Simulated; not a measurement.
Program: an electronic-structure code. Geometries: PBE0-D4/def2-TZVP. ΔE: electronic, gas phase. CCSD(T)/CBS adds triple-zeta CCSD(T) − MP2 to the extrapolated MP2 energy (def2 sets, frozen cores). DFT in def2-TZVPP. Elements past krypton have def2 core potentials. For Mg, W outer-core shells are correlated without core-valence functions, which leaves a few kJ/mol of doubt a bond. Each species was taken in one conformer, which may not be the lowest.

Reaction (substitution at a C–Mg bond): `[CH3][Mg][O][SiH3]` + `C[N]=[W]([OH])(=[N]C)[O]C` → `C[N]=[W](=[N]C)([O]C)[O]C` + `[MgH][O][SiH3]`

```
             level  ΔE (kcal/mol)
          PBE-QIDH           19.2
       HF/def2-SVP           11.2
CCSD(T)/def2-TZVPP           18.6
    MP2/def2-QZVPP           21.7
```

(1) What does CCSD(T)/CBS give? (Estimate.)

Largest T1 diagnostic among the species: 0.018.

Results:

(1) Computed: +21.0 kcal/mol. The listed levels differ from it by -1.8, -9.8, -2.4, 0.7 kcal/mol.

Leaving LDA and LC-ωPBE aside and taking each functional with its dispersion term where it has one, the values, not all of them listed here, spread over 4.7 kcal/mol, from B97M-V to PBE-QIDH. LDA lies −1.5 kcal/mol from PBE without D4. The D4 term adds −1.6 kcal/mol with B3LYP and −0.9 kcal/mol with PBE0; it sums over pairs of atoms, weighted by their polarisabilities, and B3LYP, whose exchange is more repulsive, gets the larger term. From BLYP to BHLYP (50 % exact exchange), in def2-TZVPP and without D4, ΔE moves by −1.3 kcal/mol.

B3LYP here is the variant with VWN-RPA as its local correlation; programs differ in this.

CCSD(T)/CBS has its own doubt, a few kJ/mol and more with outer-core shells, so smaller differences from it don't rank the levels.

Wall times of runs on species here (7 to 21 atoms): CCSD(T)/def2-SVP single point (4 runs), 1.5 to 9 s each on 2 to 4 threads, plus one NVIDIA H100 GPU for 2 of the runs; PBE0-D4/def2-TZVP vibrational analysis (2 runs), 42 s to 2.2 min each on 2 threads. The processor was AMD EPYC 7R13 (where recorded). Some hosts and some GPUs were shared, so the times are rough. The program was a development build.
